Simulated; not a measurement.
Other settings, tried on OsCO octafluoroporphyrin (C21H4F8N4OOs).

```yaml
crystal:
  periodic: [false, false, false]
  atoms:
    - {symbol: F, position_ang: [-2.529040, 4.866140, -0.213803]}
    - {symbol: C, position_ang: [-1.512464, 4.020392, -0.158634]}
    - {symbol: C, position_ang: [-0.173492, 4.291539, -0.158056]}
    - {symbol: F, position_ang: [0.433977, 5.466152, -0.212854]}
    - {symbol: C, position_ang: [0.520577, 3.028480, -0.106148]}
    - {symbol: C, position_ang: [1.904398, 2.874393, -0.107286]}
    - {symbol: C, position_ang: [2.584422, 1.659333, -0.107765]}
    - {symbol: N, position_ang: [2.009471, 0.407704, -0.079253]}
    - {symbol: C, position_ang: [3.025863, -0.521831, -0.109100]}
    - {symbol: C, position_ang: [2.871762, -1.905650, -0.109013]}
    - {symbol: C, position_ang: [1.656788, -2.585748, -0.106918]}
    - {symbol: N, position_ang: [0.405186, -2.010858, -0.078440]}
    - {symbol: C, position_ang: [-0.524255, -3.027379, -0.105762]}
    - {symbol: C, position_ang: [-1.908066, -2.873199, -0.105608]}
    - {symbol: C, position_ang: [-2.588040, -1.658151, -0.104961]}
    - {symbol: N, position_ang: [-2.013075, -0.406581, -0.077603]}
    - {symbol: C, position_ang: [-3.029553, 0.522893, -0.104861]}
    - {symbol: C, position_ang: [-2.875435, 1.906695, -0.106116]}
    - {symbol: C, position_ang: [-1.660458, 2.586802, -0.106557]}
    - {symbol: N, position_ang: [-0.408804, 2.011928, -0.078096]}
    - {symbol: C, position_ang: [-4.292727, -0.171101, -0.154636]}
    - {symbol: F, position_ang: [-5.467432, 0.436369, -0.207485]}
    - {symbol: C, position_ang: [-4.021676, -1.510047, -0.154860]}
    - {symbol: F, position_ang: [-4.867546, -2.526577, -0.208275]}
    - {symbol: C, position_ang: [0.169756, -4.290472, -0.156881]}
    - {symbol: F, position_ang: [-0.437725, -5.465098, -0.210771]}
    - {symbol: C, position_ang: [1.508746, -4.019358, -0.157419]}
    - {symbol: F, position_ang: [2.525317, -4.865145, -0.211562]}
    - {symbol: C, position_ang: [4.288870, 0.172154, -0.162646]}
    - {symbol: F, position_ang: [5.463378, -0.435363, -0.219459]}
    - {symbol: C, position_ang: [4.017877, 1.511166, -0.161628]}
    - {symbol: F, position_ang: [4.863639, 2.527673, -0.217345]}
    - {symbol: H, position_ang: [2.508517, 3.785093, -0.133661]}
    - {symbol: H, position_ang: [3.782402, -2.509800, -0.136047]}
    - {symbol: H, position_ang: [-2.512337, -3.783848, -0.131020]}
    - {symbol: H, position_ang: [-3.786194, 2.510806, -0.132036]}
    - {symbol: Os, position_ang: [-0.001686, 0.000561, 0.131165]}
    - {symbol: C, position_ang: [-0.002199, 0.000290, 1.927366]}
    - {symbol: O, position_ang: [-0.003243, 0.000142, 3.093936]}
basis:
  gaussian: {orbitals: def2-SVPD, fitting: {mean_field: def2-universal-jkfit}}
hamiltonian: {xc: {name: BHLYP}}
scf: {lower_state_search: off}
```

```sh
$ dft run in.yaml --threads 4 --pin off --events-out ev --progress --plain --max-ram 46080MiB --backend cuda --devices 0, --max-vram 37GiB
```

Shortened log:

```
Functional definition: BHLYP
2875 factors; integrals over basis functions are off by at most 1.9e-1 eV
mean field evaluation 1: about -53972.9521 eV, gradient 7.8e1 eV
mean field evaluation 2: about -53971.1807 eV, gradient 8.7e1 eV
mean field evaluation 4: about -53984.8708 eV, gradient 1.5e1 eV
mean field evaluation 8: about -53985.3976 eV, gradient 4.2e-1 eV
mean field evaluation 16: about -53985.3981 eV, gradient 2.5e-4 eV
mean field -53985.39808531 eV, -1983.9267870182 hartree, gradient 4.7e-6 eV, S^2 0.000000; 0 other end points of the search recorded, 0 dependent functions left out
reference -53985.39850895 eV, -1983.9268025866 hartree; 127, 127 occupied and 647, 647 virtual orbitals, 2875 factors
Total energy: -53985.39850895 eV, -1983.9268025866 hartree
Checks for a lower state left out: stability, starts, cluster_reference, orbital_swaps, neighbouring_geometries, increment
```

It took 5 s on 4 threads of AMD EPYC 7R13 on a shared host and a share (37 GiB) of an NVIDIA H100 80GB HBM3.

In the def2 sets Os takes a core potential; there is no spin–orbit coupling. The restricted singlet is unstable towards broken spin symmetry in Hartree–Fock (as tested in another run); at RKS BHLYP/def2-SVPD this wasn't settled.
